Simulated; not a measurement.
Mg, 12 electrons, occupied as [Ne] 3s2 (the NIST ground configuration). Calculated with a radial shooting solver on a logarithmic mesh with Libxc functionals: scalar-relativistic Kohn-Sham, PBE, spin-unpolarised, spherical densities, finite nucleus; Fermi nuclear charge, rms radius 3.057 fm.

X-ray form factor f0, the Fourier transform of the density (f0(0) = 12):

| sin(theta)/lambda (1/angstrom) | f0 (electrons) |
|---|---|
| 0.05 | 11.526 |
| 0.1 | 10.508 |
| 0.15 | 9.520 |
| 0.2 | 8.727 |
| 0.25 | 8.053 |
| 0.3 | 7.417 |
| 0.4 | 6.169 |
| 0.5 | 5.019 |
| 0.6 | 4.056 |
| 0.8 | 2.739 |
| 1 | 2.033 |
| 1.25 | 1.605 |
| 1.5 | 1.389 |
| 2 | 1.119 |

Cost: the calculation behind this needed 0.09 s on one thread (processor not recorded).
